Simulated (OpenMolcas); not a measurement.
Cr3+: moving the ligands

Cr3+ with 6 ligands (cyanide (C-bound)) in octahedral coordination (Oh) at 1.99 Å. A charge of +0.5 e stands 2.6 Å behind each ligand. Ligand basis ANO-RCC-VDZP.

| Item | Value |
| --- | --- |
| Program | OpenMolcas 26.06 |
| Method | CASSCF |
| Basis | ANO-RCC-VDZP [5s4p2d1f] |
| Scalar Hamiltonian | DKH2, point nucleus |
| Active space | 3 electrons in 5 orbitals (3d) |
| State averaging | 2S+1 = 4 even, 10 roots; 2S+1 = 2 even, 40 roots |
| Spin-orbit coupling | RASSI with atomic mean-field integrals over the reference wave functions |

Runs around this geometry, states (labels of O, the rotations of Oh). Energies in cm-1 above the lowest state or level, χT in cm3 K/mol; 10Dq and B are least-squares fits to the states below 45000 cm-1, weighted by degeneracy, with a free offset, and given where the rms deviation is under 5 % of |10Dq| (or 100 cm-1) and under 700 cm-1.

```tsv
R (Å)	Ground state	First state of that spin	10Dq	B (rms of fit)	First gap with spin-orbit (degeneracies)	χT at 300 K	First state of another spin
1.91	4A2	4T2 36292			17366 (4, 4)	1.864	2E 17370
1.99	4A2	4T2 29585	29376	936 (62)	18091 (4, 4)	1.859	2E 18099
2.04	4A2	4T2 26103	25310	973 (289)	18419 (4, 4)	1.856	2E 18431
```

Taking the first state of the same spin as R^-n, n = -ln(26103 / 36292) / ln(2.04 / 1.91) = 5.0 between the shortest and longest distance.

Without dynamic correlation the repulsion within the d shell is too large (B by tens of per cent), so at a given field states of lower spin stand too high. Ligand-to-metal charge-transfer states are missing. With cyanide B can be far above the real value. With no ligand orbital active B as a rule stays too high, so bands that hang on it stand too high and its fall with covalency is understated. No π* orbital is active, which lowers the field, and the bond length is a model value, so 10Dq can be off either way by tens of per cent, and charge-transfer states below the high d-d states are missing. The least metal-like active orbital is 79 % on the metal (Löwdin) and no ligand orbital is active, so the numbers are rough (holds for R = 1.91). The least metal-like active orbital is 81 % on the metal (Löwdin) and no ligand orbital is active, so the numbers are rough (holds for R = 1.99). The least metal-like active orbital is 82 % on the metal (Löwdin) and no ligand orbital is active, so the numbers are rough (holds for R = 2.04). No measured value stands beside these numbers; the geometry is a model, was not optimised and need not be the one that this ion takes.

Run times: 3 timed runs behind this (inputs of 13 atoms) needed 49 to 53 s of wall time each, on one thread of Arm Neoverse V1. Launch command: `OMP_NUM_THREADS=1 MOLCAS_MEM=2457 MOLCAS_PROJECT=a pymolcas a.inp > a.log`. The hosts were shared with other jobs, which can slow a run.
